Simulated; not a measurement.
Reactions of GeH$_{7}$NO$_{2}$Si, SMILES `O[SiH](O)[NH][GeH3]`.

Isolated molecules relaxed with PBE0-D4/def2-TZVP; ΔE leaves out vibrations. CCSD(T)/CBS is the MP2 limit (def2-TZVPP, def2-QZVPP) plus CCSD(T) − MP2 in def2-TZVPP, frozen cores. This one scheme is used for every species. Double bonds are as drawn, so ΔE can hold a change between cis and trans. Functionals use def2-TZVPP. B3LYP here is the variant with VWN-RPA as its local correlation; programs differ in this. For Ge, Ti outer-core shells are correlated without core-valence functions, which leaves a few kJ/mol of doubt a bond. Scalar relativity is left out up to krypton. One conformer a species, not always the lowest.

```csv
reaction,CCSD(T)/CBS(def2) (kJ/mol)
`O[SiH](O)[NH][GeH3]` + H–F → `[F][GeH3]` + `N[SiH](O)O`,-37
`O[SiH](O)[NH][GeH3]` + CH₃NH₂ → `CN[SiH](O)O` + `[NH2][GeH3]`,12
`O[SiH](O)[NH][GeH3]` + `F[SiH](Cl)C#C[SiH2]Cl` → `F[SiH](Cl)C#[C][GeH3]` + `O[SiH](O)N[SiH2]Cl`,-48
`O[SiH](O)[NH][GeH3]` + `BN` → `B[NH][GeH3]` + `N[SiH](O)O`,?
`O[SiH](O)[NH][GeH3]` + `O[SiH2]O` → `O[SiH2]O[SiH](O)O` + `[NH2][GeH3]`,-54
`O[SiH](O)[NH][GeH3]` + `[F][Ti]([SH])([SH])[SH]` → `O[SiH](F)[NH][GeH3]` + `[OH][Ti]([SH])([SH])[SH]`,?
`O[SiH](O)[NH][GeH3]` + `O[SiH](O)/C=C\[SiH2]Cl` → `O[SiH](O)/C=[CH]\[GeH3]` + `O[SiH](O)N[SiH2]Cl`,-41
`O[SiH](O)[NH][GeH3]` + `O[SiH](F)S` → `O[SiH](F)[S][GeH3]` + `N[SiH](O)O`,?
`O[SiH](O)[NH][GeH3]` + `BC(=C)O[SiH2]F` → `BC(=C)[O][GeH3]` + `O[SiH](O)N[SiH2]F`,11
`O[SiH](O)[NH][GeH3]` + `CC/C=C/[SiH3]` → `O[SiH](O)/C=C/[SiH3]` + `CC[NH][GeH3]`,127
```

**Question.** Fill in the missing values. (Best estimate.)

**Answer.** Computed: `O[SiH](O)[NH][GeH3]` + `BN` → `B[NH][GeH3]` + `N[SiH](O)O`: +11.0 kJ/mol; `O[SiH](O)[NH][GeH3]` + `[F][Ti]([SH])([SH])[SH]` → `O[SiH](F)[NH][GeH3]` + `[OH][Ti]([SH])([SH])[SH]`: -9.9 kJ/mol; `O[SiH](O)[NH][GeH3]` + `O[SiH](F)S` → `O[SiH](F)[S][GeH3]` + `N[SiH](O)O`: -39.9 kJ/mol.

Largest T1 diagnostic: 0.028, for `[F][Ti]([SH])([SH])[SH]`, so its coupled-cluster energy is less sure.

Wall times of runs on species here (2 to 15 atoms): PBE0-D4/def2-TZVPP single point (27 runs), 0.15 to 29 s each on 2 to 4 threads, plus one NVIDIA H100 GPU for 8 of the runs; PBE0-D4/def2-TZVP vibrational analysis (15 runs), 1.2 s to 2.3 min each on 2 to 4 threads, plus one NVIDIA H100 GPU for 4 of the runs. They ran on various AMD EPYC, Arm Neoverse and Intel Xeon processors (where recorded). Some hosts and some GPUs were shared, and the program was a development build.
